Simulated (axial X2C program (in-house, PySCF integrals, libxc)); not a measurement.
**Low determinants of Cm**

Computed with an in-house all-electron X2C program for linear molecules (integrals from PySCF), basis dyall-v3z (cores contracted in-house), spin-free (one-electron X2C) and two-component (2c, atomic mean-field Coulomb and Gaunt terms). Energies in eV from the lowest row of each column (rows without correlated energies are left out; n/a marks j-coupled starts, which PBE0 does not hold); electrons by l are Mulliken totals of the Hartree–Fock solution, and PBE0 can relax to another configuration under the same block occupation. Coupled cluster uses truncated natural virtuals with an MP2 remainder. Frozen shells in the correlated columns: 5 s, 4 p, 3 d, 1 f.

The low spin-free determinants:

```json
{"electrons by l": "s14 p30 d31 f21", "M_S, M_L": "4, 0", "HF": "0.01", "MP2": "0.00", "PBE0": "0.00"}
{"electrons by l": "s14 p30 d31 f21", "M_S, M_L": "4, 1", "HF": "0.07", "MP2": "0.02", "PBE0": "0.05"}
{"electrons by l": "s13.9 p30 d31 f21", "M_S, M_L": "4, 2", "HF": "0.00", "MP2": "0.02", "PBE0": "0.07"}
{"electrons by l": "s14 p30 d30 f22", "M_S, M_L": "3, 0", "HF": "2.78", "MP2": "0.37", "PBE0": "0.11"}
{"electrons by l": "s14 p30 d30 f22", "M_S, M_L": "3, 3", "HF": "2.79", "MP2": "0.37", "PBE0": "0.33"}
{"electrons by l": "s14 p30 d30 f22", "M_S, M_L": "3, 1", "HF": "2.83", "MP2": "0.39", "PBE0": "0.15"}
{"electrons by l": "s14 p30 d30 f22", "M_S, M_L": "3, 2", "HF": "2.87", "MP2": "0.42", "PBE0": "0.16"}
{"electrons by l": "s13 p30 d32 f21", "M_S, M_L": "5, 3", "HF": "0.55", "MP2": "1.25", "PBE0": "1.09"}
```

And the two-component ones:

```csv
electrons by l,2M_J,HF,MP2,PBE0
s13.9 p30 d31.1 f21,4,0.00,0.00,0.00
s14 p30 d31 f21,6,0.15,0.06,0.07
s14 p30 d31 f21,8,0.16,0.15,0.13
s14 p30 d30 f22,12,2.54,0.18,0.04
s13.9 p30 d31.1 f21,10,0.26,0.31,0.29
s14 p30 d30 f22,10,2.78,0.39,0.05
s13.9 p30 d31 f21,12,0.35,0.49,0.47
s14 p30 d30 f22,8,2.89,0.51,0.20
```

Tabulated ground level (NIST Atomic Spectra Database): J = 2; in such heavy atoms levels mix terms and configurations.

Single determinants need not be terms or J levels, so several rows can belong to one term; PBE0 has no current term and treats spin collinearly, and Hartree–Fock breaks spherical symmetry, which spreads rows that should be degenerate. The search is wide but not exhaustive and can miss a configuration; gaps between s and d configurations can be off by some tenths of an eV with this basis and core.

The run took 3.6 min on 1 thread of Arm Neoverse V1 (shared host).
